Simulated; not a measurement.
Harmonic frequencies (cm⁻¹) at PBE0-D4/def2-TZVP from the program: 101, 148, 342, 424, 468, 602, 689, 778, 845, 881, 924, 938, 954, 1000, 1089, 1258, 1449, 2050, 2218, 2220, 2247, 3139, 3152, 3232.

Q: Which molecule is it?
A. `C=C1C[SiH2]1`
B. `[SiH3]C1C=C1`
C. `C#CC[SiH3]`
D. `C=C=C[SiH3]`

A: D.

Wall-clock times of runs on species here: PBE0-D4/def2-TZVP vibrational analysis (4 runs), 1.9 to 2.7 min each. They ran on 2 threads of various AMD EPYC and Arm Neoverse processors. Shared hosts; development build.
